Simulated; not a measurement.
Results of a calculation; reference values are marked as such.
All-electron atom: Gd4+ in [Xe] 4f6. Code: a radial shooting solver on a logarithmic mesh with Libxc functionals. Model: scalar-relativistic Kohn-Sham, r2SCAN, spin-polarised, spherical densities, finite nucleus; open shells are filled with parallel spins first (spin-orbit coupling, left out, can overturn this in heavy ions); meta-GGA in the generalised Kohn-Sham scheme; Fermi nuclear charge, rms radius 5.1569 fm.

Radial electron density D(r) = 4 pi r^2 rho(r):

| r (bohr) | D(r) (e/bohr) | spin D(r) |
|---|---|---|
| 0.002064 | 12.96 | 0.000127 |
| 0.002365 | 15.86 | 0.000155 |
| 0.002709 | 19.30 | 0.000188 |
| 0.003129 | 23.59 | 0.000228 |
| 0.003585 | 28.29 | 0.000271 |
| 0.004107 | 33.64 | 0.000319 |
| 0.004743 | 40.00 | 0.000374 |
| 0.005434 | 46.55 | 0.000429 |
| 0.006225 | 53.50 | 0.000484 |
| 0.007132 | 60.61 | 0.000535 |
| 0.008237 | 67.95 | 0.000580 |
| 0.009437 | 74.28 | 0.000610 |
| 0.01081 | 79.55 | 0.000623 |
| 0.01239 | 83.34 | 0.000614 |
| 0.01431 | 85.32 | 0.000582 |
| 0.01639 | 85.17 | 0.000535 |
| 0.01878 | 83.25 | 0.000484 |
| 0.02151 | 80.23 | 0.000443 |
| 0.02484 | 77.04 | 0.000432 |
| 0.02846 | 75.46 | 0.000456 |
| 0.03261 | 76.62 | 0.000487 |
| 0.03766 | 81.71 | 0.000427 |
| 0.04315 | 89.91 | 0.000105 |
| 0.04943 | 99.78 | -0.000717 |
| 0.05664 | 108.6 | -0.00224 |
| 0.06541 | 113.5 | -0.00449 |
| 0.07494 | 111.7 | -0.00620 |
| 0.08585 | 104.3 | -0.00469 |
| 0.09836 | 94.31 | 0.00602 |
| 0.1136 | 86.36 | 0.0397 |
| 0.1301 | 85.42 | 0.113 |
| 0.1491 | 90.98 | 0.255 |
| 0.1722 | 98.58 | 0.522 |
| 0.1973 | 99.90 | 0.934 |
| 0.226 | 90.86 | 1.54 |
| 0.259 | 73.29 | 2.38 |
| 0.2991 | 53.74 | 3.52 |
| 0.3426 | 42.85 | 4.76 |
| 0.3925 | 42.03 | 6.05 |
| 0.4497 | 46.85 | 7.11 |
| 0.5194 | 49.75 | 7.75 |
| 0.595 | 45.83 | 7.74 |
| 0.6817 | 36.66 | 7.16 |
| 0.781 | 26.50 | 6.20 |
| 0.902 | 18.48 | 4.97 |
| 1.033 | 14.23 | 3.74 |
| 1.184 | 11.85 | 2.57 |
| 1.367 | 9.636 | 1.53 |
| 1.567 | 7.171 | 0.793 |
| 1.795 | 4.615 | 0.330 |
| 2.056 | 2.501 | 0.0979 |
| 2.375 | 1.058 | 0.0106 |
| 2.721 | 0.3759 | -0.00487 |
| 3.117 | 0.1051 | -0.00345 |
| 3.571 | 0.02253 | -0.00114 |
| 4.124 | 0.003190 | -0.000213 |
| 4.725 | 0.0003563 | -0.0000281 |

D(r) has 4 maxima, at r = 0.0151, 0.0675, 0.188, 0.515 bohr, and minima at 0.0289, 0.124, 0.371 bohr, inside which lie 1.93, 11.17, 29.31 electrons.

Cost: the run behind this took 0.29 s (wall time) on one thread (processor not recorded).
